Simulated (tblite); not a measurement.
Parent: `[CH3:1][O:2][C:3]1=[CH:4][O:5][SiH2:6][SiH2:7]1` with C1–O2–C3–C4 0°, C3H8O2Si2.

Computed geometry: GFN2-xTB, gas phase. One conformer each, not checked by frequencies here.

| coordinate of the parent | value |
| --- | --- |
| C1–O2 | 1.406 Å |
| O2–C3 | 1.368 Å |
| C3=C4 | 1.335 Å |
| C4–O5 | 1.363 Å |
| O5–Si6 | 1.651 Å |
| Si6–Si7 | 2.310 Å |
| C3–Si7 | 1.895 Å |
| C1–O2–C3 | 117.8° |
| O2–C3–C4 | 126.3° |
| O2–C3–Si7 | 118.0° |
| C4–C3–Si7 | 115.7° |
| C3–C4–O5 | 121.7° |
| C4–O5–Si6 | 121.0° |
| O5–Si6–Si7 | 93.8° |
| C3–Si7–Si6 | 87.8° |

Q: How does the shared frame change in `[CH3:1][O:2][C@H:3]1[CH2:4][O:5][SiH2:6][SiH2:7]1` with C1–O2–C3–C4 72°, O2–C3–C4–O5 68°, C3–C4–O5–Si6 32°, C4–O5–Si6–Si7 -7°, O5–Si6–Si7–C3 -14°, C3H10O2Si2? Atoms pair as C1 = C1, O2 = O2, C3 = C3, C4 = C4, O5 = O5, Si6 = Si6, Si7 = Si7 (parent first).

A: 
```csv
parent,relative,value in the relative,change
C1–O2,C1–O2,1.404 Å,-0.002
O2–C3,O2–C3,1.417 Å,+0.049
C3=C4,C3–C4,1.532 Å,+0.197
C4–O5,C4–O5,1.398 Å,+0.035
O5–Si6,O5–Si6,1.636 Å,-0.015
Si6–Si7,Si6–Si7,2.310 Å,0.000
C3–Si7,C3–Si7,1.927 Å,+0.032
C1–O2–C3,C1–O2–C3,116.1°,-1.7
O2–C3–C4,O2–C3–C4,112.9°,-13.4
O2–C3–Si7,O2–C3–Si7,100.7°,-17.3
C4–C3–Si7,C4–C3–Si7,107.8°,-7.9
C3–C4–O5,C3–C4–O5,112.8°,-8.9
C4–O5–Si6,C4–O5–Si6,122.0°,+1.0
O5–Si6–Si7,O5–Si6–Si7,94.7°,+0.9
C3–Si7–Si6,C3–Si7–Si6,88.3°,+0.5
```

Of the parent's bonds, C3–C4 changes most (+0.197 Å). Point group Cs → C1.

Q: How does the shared frame change in `[CH:1]#[C:2][Si@@H:3]1[SiH2:4][O:5][CH:6]=[C:7]1[O:8][CH3:9]` with C6–C7–O8–C9 -1°, C5H8O2Si2? Atoms pair as C1 = C9, O2 = O8, C3 = C7, C4 = C6, O5 = O5, Si6 = Si4, Si7 = Si3 (parent first).

A: 
| parent | relative | value in the relative | change |
| --- | --- | --- | --- |
| C1–O2 | C9–O8 | 1.406 Å | 0.000 |
| O2–C3 | O8–C7 | 1.367 Å | -0.001 |
| C3=C4 | C7=C6 | 1.335 Å | 0.000 |
| C4–O5 | C6–O5 | 1.365 Å | +0.002 |
| O5–Si6 | O5–Si4 | 1.649 Å | -0.002 |
| Si6–Si7 | Si4–Si3 | 2.313 Å | +0.003 |
| C3–Si7 | C7–Si3 | 1.901 Å | +0.006 |
| C1–O2–C3 | C9–O8–C7 | 117.7° | -0.1 |
| O2–C3–C4 | O8–C7–C6 | 126.3° | 0.0 |
| O2–C3–Si7 | O8–C7–Si3 | 118.5° | +0.5 |
| C4–C3–Si7 | C6–C7–Si3 | 115.1° | -0.6 |
| C3–C4–O5 | C7–C6–O5 | 121.9° | +0.2 |
| C4–O5–Si6 | C6–O5–Si4 | 121.4° | +0.4 |
| O5–Si6–Si7 | O5–Si4–Si3 | 93.4° | -0.4 |
| C3–Si7–Si6 | C7–Si3–Si4 | 88.1° | +0.3 |

Of the parent's bonds, C3–Si7 changes most (+0.006 Å). Bonds of the relative outside the shared frame: C1≡C2 1.203, C2–Si3 1.851 Å. Point group Cs → C1.

Q: How does the shared frame change in `[CH3:1][O:2][C:3]1=[C:4]([CH3:5])[O:6][SiH2:7][SiH2:8]1` with C1–O2–C3–C4 163°, C4H10O2Si2? Atoms pair as C1 = C1, O2 = O2, C3 = C3, C4 = C4, O5 = O6, Si6 = Si7, Si7 = Si8 (parent first).

A: 
```
    parent    relative  value in the relative  change
     C1–O2       C1–O2                1.401 Å  -0.005
     O2–C3       O2–C3                1.385 Å  +0.017
     C3=C4       C3=C4                1.345 Å  +0.010
     C4–O5       C4–O6                1.363 Å   0.000
    O5–Si6      O6–Si7                1.647 Å  -0.004
   Si6–Si7     Si7–Si8                2.298 Å  -0.012
    C3–Si7      C3–Si8                1.892 Å  -0.003
  C1–O2–C3    C1–O2–C3                 115.8°    -2.0
  O2–C3–C4    O2–C3–C4                 117.8°    -8.5
 O2–C3–Si7   O2–C3–Si8                 127.0°    +9.0
 C4–C3–Si7   C4–C3–Si8                 115.2°    -0.5
  C3–C4–O5    C3–C4–O6                 121.2°    -0.5
 C4–O5–Si6   C4–O6–Si7                 121.8°    +0.8
O5–Si6–Si7  O6–Si7–Si8                  93.5°    -0.3
C3–Si7–Si6  C3–Si8–Si7                  88.5°    +0.7
```

Of the parent's bonds, O2–C3 changes most (+0.017 Å). Bonds of the relative outside the shared frame: C4–C5 1.495 Å. Point group Cs → C1.

Q: How does the shared frame change in `[CH3:1][CH2:2][Si@H:3]1[SiH2:4][O:5][CH:6]=[C:7]1[O:8][CH3:9]` with C1–C2–Si3–Si4 84°, C6–C7–O8–C9 -1°, C5H12O2Si2? Atoms pair as C1 = C9, O2 = O8, C3 = C7, C4 = C6, O5 = O5, Si6 = Si4, Si7 = Si3 (parent first).

A: 
```
    parent    relative  value in the relative  change
     C1–O2       C9–O8                1.406 Å   0.000
     O2–C3       O8–C7                1.368 Å   0.000
     C3=C4       C7=C6                1.334 Å  -0.001
     C4–O5       C6–O5                1.363 Å   0.000
    O5–Si6      O5–Si4                1.649 Å  -0.002
   Si6–Si7     Si4–Si3                2.313 Å  +0.003
    C3–Si7      C7–Si3                1.898 Å  +0.003
  C1–O2–C3    C9–O8–C7                 117.7°    -0.1
  O2–C3–C4    O8–C7–C6                 126.4°    +0.1
 O2–C3–Si7   O8–C7–Si3                 118.3°    +0.3
 C4–C3–Si7   C6–C7–Si3                 115.3°    -0.4
  C3–C4–O5    C7–C6–O5                 121.7°     0.0
 C4–O5–Si6   C6–O5–Si4                 121.5°    +0.5
O5–Si6–Si7  O5–Si4–Si3                  93.3°    -0.5
C3–Si7–Si6  C7–Si3–Si4                  88.0°    +0.2
```

No shared bond changes by more than 0.004 Å. Bonds of the relative outside the shared frame: C1–C2 1.523, C2–Si3 1.906 Å. Point group Cs → C1.

Q: How does the shared frame change in `[CH3:1][O:2][C:3]1=[CH:4][O:5][Si@@H:6]([CH2:7][Cl:8])[SiH2:9]1` with C1–O2–C3–C4 -1°, O5–Si6–C7–Cl8 -171°, C4H9ClO2Si2? Atoms pair as C1 = C1, O2 = O2, C3 = C3, C4 = C4, O5 = O5, Si6 = Si6, Si7 = Si9 (parent first).

A: 
```csv
parent,relative,value in the relative,change
C1–O2,C1–O2,1.408 Å,+0.002
O2–C3,O2–C3,1.365 Å,-0.003
C3=C4,C3=C4,1.336 Å,+0.001
C4–O5,C4–O5,1.366 Å,+0.003
O5–Si6,O5–Si6,1.649 Å,-0.002
Si6–Si7,Si6–Si9,2.309 Å,-0.001
C3–Si7,C3–Si9,1.897 Å,+0.002
C1–O2–C3,C1–O2–C3,117.9°,+0.1
O2–C3–C4,O2–C3–C4,126.1°,-0.2
O2–C3–Si7,O2–C3–Si9,117.8°,-0.2
C4–C3–Si7,C4–C3–Si9,116.1°,+0.4
C3–C4–O5,C3–C4–O5,121.7°,0.0
C4–O5–Si6,C4–O5–Si6,120.2°,-0.8
O5–Si6–Si7,O5–Si6–Si9,94.4°,+0.6
C3–Si7–Si6,C3–Si9–Si6,87.1°,-0.7
```

No shared bond changes by more than 0.004 Å. Bonds of the relative outside the shared frame: Si6–C7 1.910, C7–Cl8 1.779 Å. Point group Cs → C1.

Cost: 6 timed runs behind this (GFN2-xTB geometry optimisation; inputs of 15 to 21 atoms) took 0.37 to 2.1 s of wall time each (median 1.6 s), on one thread of Arm Neoverse N1 or Arm Neoverse V1. The hosts were shared, so the times are rough.
